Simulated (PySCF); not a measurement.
Magnetic shielding above rings: a mixed set.

Definitions: NICS(0) = −σiso at the ring centroid; NICS(1) = −σiso and NICS(1)zz = −σzz at ±1 Å along the ring normal z. Level: GIAO PBE0/pcSseg-1 (PySCF, non-relativistic, gas phase) on the GFN2-xTB geometries, one conformer each. Atom numbers follow the mapped SMILES.

Task: Order these rings by mean NICS(1)zz, lowest (most negative) first (ppm).
A. ring N2–N3–C4–C7–N10 in `[CH3:1][n:2]1[n:3][c:4]([C:5]#[N:6])[c:7]([C:8]#[N:9])[n:10]1`
B. ring Si4–C5–C6 in `[CH2:1]=[C:2]([Cl:3])[Si@@H:4]1[CH2:5][C@@H:6]1[N:7]([CH3:8])[CH3:9]`
C. ring C5–C6–C7–C8–C9–C10 in `[O:1]=[C:2]1[CH2:3][CH2:4][c:5]2[cH:6][cH:7][cH:8][cH:9][c:10]21`
D. ring C3–C4–C5–P7–C8–N9 in `[N:1]#[C:2][c:3]1[cH:4][c:5]([F:6])[p:7][cH:8][n:9]1`
E. ring C4–C5–N6–Si7–C8 in `[CH3:1][CH2:2][CH2:3][C@H:4]1[CH2:5][NH:6][SiH2:7][CH2:8]1`
F. ring C1–C2–N3–N7–N8 in `[cH:1]1[cH:2][n:3]([CH:4]2[CH2:5][CH2:6]2)[n:7][n:8]1`

Result: F (-33.1), A (-31.2), C (-27.5), D (-25.7), B (-16.2), E (-2.5).

```csv
SMILES,ring,NICS(0),NICS(1),NICS(1)zz,HOMA,rms pucker (Å),ring atoms with four or more neighbours
c1cn(C2CC2)nn1,5-membered ring with 3 N; formal bonds all aromatic,-12.9,-13.2,-33.1,0.95,0.00,0
Cn1nc(C#N)c(C#N)n1,5-membered ring with 3 N; formal bonds all aromatic,-14.4,-13.3,-31.2,0.94,0.00,0
O=C1CCc2ccccc21,6-membered carbocycle; formal bonds all aromatic,-8.0,-11.2,-27.5,1.00,0.00,0
N#Cc1cc(F)pcn1,6-membered ring with N and P; formal bonds all aromatic,-8.8,-11.1,-25.7,0.86,0.00,0
C=C(Cl)[Si@@H]1C[C@@H]1N(C)C,3-membered ring with Si; formal bonds all single,-24.8,-7.4,-16.2,–,0.00,3
CCC[C@H]1CN[SiH2]C1,5-membered ring with N and Si; formal bonds all single,-6.5,-3.4,-2.5,–,0.17,4
```

NICS(0) gives another order. The isotropic NICS(1) gives another order. Over the 4 rings with a HOMA value its correlation coefficient with NICS(1)zz is -0.41. HOMA uses Krygowski's 1993 parameters; it is left out where a ring has a four-coordinate atom, a triple bond, no multiple bond or a kind of bond without parameters. NICS(1) and NICS(1)zz are means over the two faces.

Cost: 6 timed runs behind this (PBE0/pcSseg-1 NMR shielding; inputs of 11 to 23 atoms) took 26 to 74 s of wall time each (median 42 s), on one thread of various AMD EPYC, Arm Neoverse and Intel Xeon processors (where recorded). Some hosts were shared with other jobs, which can slow a run.
